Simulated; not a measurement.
Problem. Isoelectronic series with 15 electrons, each ion in its NIST ground configuration. All-electron calculation, Dirac Kohn-Sham, BLYP, spin-unpolarised, spherical densities, finite nucleus; open shells fill j = l - 1/2 first; Fermi nuclear charge, rms radius of each element as measured or else 0.836 A^(1/3) + 0.57 fm. Program: a radial shooting solver on a logarithmic mesh with Libxc functionals. Total energies (hartree) and mean radii <r> (bohr):

| ion | configuration | E (hartree) | 3p3/2 | 3p1/2 |
|---|---|---|---|---|
| Ho52+ | [Ne] 3s2 3p3 | -9864.5542 | 0.2084 | 0.1980 |
| Re60+ | [Ne] 3s2 3p3 | -12688.6625 | 0.1823 | 0.1706 |
| Pa76+ | [Ne] 3s2 3p3 | -19772.3382 | 0.1450 | 0.1303 |
| Es84+ | [Ne] 3s2 3p3 | -24185.1370 | 0.1311 | 0.1146 |
| Bh92+ | [Ne] 3s2 3p3 | -29339.3604 | 0.1194 | 0.1008 |

Estimate the row of Bi68+ ([Ne] 3s2 3p3).

Solution. E (hartree) -15970.0796; 3p3/2 0.1617; 3p1/2 0.1486.

Time and hardware: 6 timed runs behind this needed 0.14 to 0.16 s of wall time each (median 0.15 s), on one thread (processor not recorded).
